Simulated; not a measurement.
Program: an electronic-structure code. Geometries: PBE0-D4/def2-TZVP. ΔE: electronic, gas phase. CCSD(T)/CBS is the MP2 limit (def2-TZVPP, def2-QZVPP) plus CCSD(T) − MP2 in def2-TZVPP, frozen cores. For Se outer-core shells are correlated without core-valence functions, which leaves a few kJ/mol of doubt a bond. Scalar relativity is left out up to krypton. One conformer a species, not always the lowest.

`C=C(S)C[SeH]` → `C[Se]CC=S`  (isomerisation)

`C=C(S)C[SeH]`:

Cartesian coordinates in Å:
```
C 0.865 -1.457 -0.794
C 0.098 -0.390 -0.580
S -0.533 0.541 -1.935
C -0.341 0.004 0.789
Se 0.381 1.769 1.303
H 1.176 -2.084 0.034
H 1.186 -1.739 -1.788
H -0.539 1.719 -1.279
H -1.425 0.094 0.842
H 0.004 -0.723 1.523
H -0.872 2.266 1.884
```

`C[Se]CC=S`:

```xyz
11

C    -0.012   -0.987    1.462
Se    0.147    0.927    1.224
C    -0.508    1.025   -0.630
C     0.565    0.435   -1.446
S     0.534   -1.044   -2.096
H     0.533   -1.510    0.675
H     0.438   -1.211    2.429
H    -1.058   -1.285    1.461
H    -0.638    2.093   -0.815
H    -1.454    0.494   -0.711
H     1.452    1.062   -1.553
```

```csv
species,CCSD/def2-TZVPP energy (Eh)
`C=C(S)C[SeH]`,-2915.49311
`C[Se]CC=S`,-2915.49521
```

Task: Work out ΔE.

Result: ΔE = (-2915.49521) − (-2915.49311) = -0.00210 Eh = -5.5 kJ/mol. CCSD(T)/CBS gives -7.7 kJ/mol.

Largest T1 diagnostic among the species: 0.013.

From PBE to PBE0 (25 % exact exchange), in def2-TZVPP and without D4, ΔE moves by +4.8 kJ/mol. In def2-TZVPP, CCSD(T) changes the Hartree–Fock value by −7.4 kJ/mol (the triples alone add −3.3 kJ/mol) and MP2 changes it by −11.1 kJ/mol.

Wall times of runs on species here (11 atoms): PBE0-D4/def2-TZVPP single point (2 runs), 4.8 s each; MP2/def2-QZVPP single point (2 runs), 45 to 46 s each; PBE0-D4/def2-TZVP relaxation (2 runs), 55 to 90 s each; CCSD(T)/def2-TZVPP single point (2 runs), 5.7 to 5.9 min each. They ran on 4 threads of Arm Neoverse V1. The hosts were shared, so the times are rough. The program was a development build.
